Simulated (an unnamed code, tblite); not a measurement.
Removing and adding an electron: (Me)3Zr-O-SiH3 (C₃H₁₂OSiZr). Total charge 0; singlet. Geometry: PBE0-D4/def2-SVP. The unnamed code, gas phase; energy differences of separate SCF runs; the oxidised species was run as a doublet alone; the reduced species was run as a doublet alone.

```xyz
18

Zr    0.382    0.052    0.042
C     0.754    2.229    0.266
C     1.205   -0.974    1.829
C     1.490   -0.638   -1.752
O    -1.515   -0.286   -0.150
Si   -3.144   -0.571   -0.310
H     0.191    2.841   -0.462
H     1.830    2.442    0.114
H     0.488    2.589    1.278
H     1.781   -1.872    1.535
H     0.443   -1.293    2.562
H     1.904   -0.293    2.353
H     2.514   -0.950   -1.469
H     1.018   -1.488   -2.275
H     1.590    0.186   -2.485
H    -3.676    0.164   -1.497
H    -3.389   -2.033   -0.493
H    -3.865   -0.106    0.914
```

In the def2 sets Zr takes a core potential; there is no spin–orbit coupling. The xTB rows come from tblite. HOMO above LUMO, or a gap near zero within one spin, warns that the state may not be the lowest or that an electron is smeared out.

Problem. Estimate orbital energies and vertical ionisation energies and electron affinities at: GFN1-xTB; GFN2-xTB; PBE-D4/def2-TZVPD; BLYP-D4/def2-TZVPD; PBE0-D4/def2-TZVP; PBE0-D4/def2-TZVPD.

Solution. 
| level | −HOMO (eV) | vertical IE (eV) | −LUMO (eV) | vertical EA (eV) | HOMO–LUMO gap (eV) | IE − EA (eV) | remarks |
| --- | --- | --- | --- | --- | --- | --- | --- |
| GFN1-xTB | 10.87 | 13.26 | 8.58 | 5.85 | 2.29 | 7.41 | – |
| GFN2-xTB | 9.30 | 11.86 | 6.88 | 4.26 | 2.41 | 7.60 | – |
| PBE-D4/def2-TZVPD | 6.12 | – | 1.78 | -0.37 | 4.34 | – | HOMO above zero (-1 doublet), gap within one spin near zero (-1 doublet) |
| BLYP-D4/def2-TZVPD | 5.99 | – | 1.67 | -0.43 | 4.32 | – | HOMO above zero (-1 doublet), gap within one spin near zero (-1 doublet) |
| PBE0-D4/def2-TZVP | 7.42 | 9.18 | 0.79 | – | 6.64 | – | – |
| PBE0-D4/def2-TZVPD | 7.43 | – | 0.79 | -0.59 | 6.63 | – | HOMO above zero (-1 doublet) |

Run but left out: PBE-D4/def2-TZVP, BLYP-D4/def2-TZVP (charge +1 doublet: an occupied level 0.07 eV above an empty one).   A HOMO above zero means that the electron is unbound at that level or that self-interaction error raises the level; the energy of removing that electron tells which. Raw xTB energy differences between charge states are shifted by several eV; the methods need an empirical correction for them. A negative affinity means that the extra electron isn't bound; its size then hangs on the basis.

Wall time of the runs with 18 atoms in the input: BLYP-D4/def2-TZVPD single point in the unnamed code (2 runs), 6.5 to 28 s each on 4 threads; PBE0-D4/def2-TZVP single point in the unnamed code (2 runs), 4.7 to 30 s each on 4 threads; PBE-D4/def2-TZVPD single point in the unnamed code (2 runs), 4.7 to 41 s each on 4 threads; PBE0-D4/def2-TZVPD single point in the unnamed code (2 runs), 7 to 96 s each on 4 threads. They ran on Arm Neoverse V2. Each time covers all that its run computed. The hosts were shared, and the unnamed code was a development build.
